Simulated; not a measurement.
`BO[SiH](C)F` + `O[SiH2]O[SiH2]F` → `C[SiH](F)O[SiH2]O` + `BO[SiH2]F`  (redistribution)

Gas-phase electronic energies from the program, PBE0-D4/def2-TZVP geometries. CBS: MP2 limit from def2 TZ/QZ plus the TZ coupled-cluster correction, frozen cores. DFT in def2-TZVPP. One conformer a species, not always the lowest.

`BO[SiH](C)F`:

Cartesian coordinates in Å:
```
B 2.072 0.946 0.294
O 1.107 0.151 -0.213
Si -0.528 0.323 -0.325
C -1.331 -1.287 0.068
F -0.847 0.719 -1.836
H 3.208 0.577 0.210
H 1.778 1.989 0.820
H -0.967 1.451 0.528
H -0.956 -2.073 -0.591
H -1.123 -1.577 1.101
H -2.414 -1.220 -0.056
```

`O[SiH2]O[SiH2]F`:

```xyz
10

O     0.813   -0.494   -2.199
Si    1.060   -0.574   -0.585
O    -0.313   -0.250    0.244
Si   -1.169    0.783    1.147
F    -1.016    0.381    2.681
H     0.310   -1.193   -2.619
H     2.076    0.459   -0.288
H     1.487   -1.934   -0.179
H    -0.649    2.161    1.001
H    -2.598    0.661    0.797
```

`C[SiH](F)O[SiH2]O`:

Cartesian coordinates in Å:
```
C -1.217 1.635 0.214
Si -0.861 -0.017 0.955
F -1.751 -1.112 0.192
O 0.698 -0.442 0.775
Si 1.741 -0.959 -0.375
O 1.037 -0.986 -1.855
H -0.969 1.637 -0.850
H -0.624 2.411 0.705
H -2.273 1.893 0.323
H -1.198 -0.109 2.392
H 2.858 0.002 -0.479
H 2.203 -2.311 0.024
H 0.357 -1.642 -2.018
```

`BO[SiH2]F`:

Cartesian coordinates in Å:
```
B -0.504 -1.095 1.000
O -0.638 -0.341 -0.113
Si 0.334 0.780 -0.814
F -0.314 2.210 -0.567
H -1.407 -1.822 1.299
H 0.505 -1.025 1.652
H 1.674 0.766 -0.189
H 0.349 0.527 -2.267
```

```csv
level,ΔE (kcal/mol)
PBE0,0.2
CCSD/CBS(def2),0.0
```

Q: What does CCSD(T)/CBS give? (Best estimate.)

A: The calculation gave: -0.1 kcal/mol. The listed levels differ from it by 0.3, 0.1 kcal/mol.

Largest T1 diagnostic among the species: 0.013.

The D4 term adds −0.8 kcal/mol with B3LYP and −0.5 kcal/mol with PBE0; it sums over pairs of atoms, weighted by their polarisabilities, and B3LYP, whose exchange is more repulsive, gets the larger term.

B3LYP here is the variant with VWN-RPA as its local correlation; programs differ in this.

CCSD(T)/CBS has its own doubt, a few kJ/mol and more with outer-core shells, so smaller differences from it don't rank the levels.

Wall-clock times of runs on species here (8 to 13 atoms): PBE0-D4/def2-TZVPP single point (4 runs), 2.4 to 3.4 s each on 2 to 4 threads, plus one NVIDIA H100 GPU for one of the runs; PBE0-D4/def2-TZVP relaxation (4 runs), 25 to 97 s each on 2 to 4 threads, plus one NVIDIA H100 GPU for one of the runs; CCSD(T)/def2-TZVPP single point (4 runs), 6 s to 2.5 min each on 2 to 4 threads, plus one NVIDIA H100 GPU for one of the runs; PBE0-D4/def2-TZVP vibrational analysis (2 runs), 83 s to 2 min each on 2 to 4 threads. They ran on various AMD EPYC and Arm Neoverse processors. The hosts and some GPUs were shared, so the times are rough. The program was a development build.
